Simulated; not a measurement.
A basis-limit estimate, worked out

An elementary step of CH7NOSi, closed shell (CH₇NOSi ([CH3][NH][SiH2][OH]) → CH₅N ([CH3][NH2]) + SiH₂O ([O][SiH2]) (still joined by a long Si–N bond); bonds formed: N2–H5; bonds broken: O4–H5; bonds weakened to dative contacts: Si1–N2). “Start” is the structure reached by relaxing down from the saddle towards the reactants; PBE0-D4/def2-TZVP structures. The saddle:

```
11
angstrom
Si -1.0777 0.7164 0.7798
N 0.3148 -0.4142 0.2980
C 0.7667 -0.5548 -1.0835
O 0.0241 1.6286 1.4593
H 0.7207 0.5610 0.9342
H -1.7522 1.1400 -0.4785
H -2.0393 -0.0593 1.6111
H 0.3865 -1.2834 0.8147
H 0.1321 -1.2415 -1.6479
H 0.7278 0.4221 -1.5674
H 1.7966 -0.9148 -1.1200
```

Basis: def2-TZVPP and def2-QZVPP; cores frozen in the correlated methods.

Energies in eV:

| quantity | saddle | start |
| --- | --- | --- |
| Hartree–Fock, triple zeta (X = 3) | -12524.36857 | -12526.66709 |
| Hartree–Fock, quadruple zeta (X = 4) | -12524.86089 | -12527.16386 |
| MP2 correlation, X = 3 | -21.25812 | -20.61715 |
| MP2 correlation, X = 4 | -22.78292 | -22.14225 |
| CCSD(T) correlation, X = 3 | -22.96031 | -22.39025 |

Task: Work out the barrier at the basis limit: extrapolate Hartree–Fock as E(X) = E∞ + A exp(−7.88 √X) and the MP2 correlation as E(X) = E∞ + B X^−2.97 (the exponents that Neese and Valeev fitted for def2-TZVPP and QZVPP), then add CCSD(T) − MP2 in triple zeta.

Result: Each step is linear, so take the differences first (saddle − start): Hartree–Fock 2.29852 (X = 3) and 2.30297 (X = 4); MP2 correlation -0.64097 and -0.64067; CCSD(T) correlation -0.57006.
Two points give E∞ = E(4) + w [E(4) − E(3)], with w = 1/(exp(7.88 (2 − √3)) − 1) = 0.1377 for Hartree–Fock and w = 1/((4/3)^2.97 − 1) = 0.7407 for the correlation.
Hartree–Fock: 2.30297 + 0.1377 × 0.00445 = 2.3036 eV.
MP2 correlation: -0.64067 + 0.7407 × 0.00030 = -0.6404 eV.
CCSD(T) − MP2: -0.57006 − (-0.64097) = 0.0709 eV.
Sum: 2.3036 + (-0.6404) + 0.0709 = 1.7341 eV, or 39.99 kcal/mol. Plain CCSD(T) in triple zeta gives 1.7285 eV, so the larger basis shifts the result by 0.0056 eV.

The T1 diagnostic stays at or below 0.014.

Labels in which every atom is bracketed show which atoms are joined, not bond orders.

For scale, one of the runs: CCSD(T)/def2-TZVPP, 233 basis functions (an equivalent command: `dft run in.yaml --threads 4`). The run took 98 s on 4 CPU threads (shared host), with 4.2 GiB of host memory at its peak.
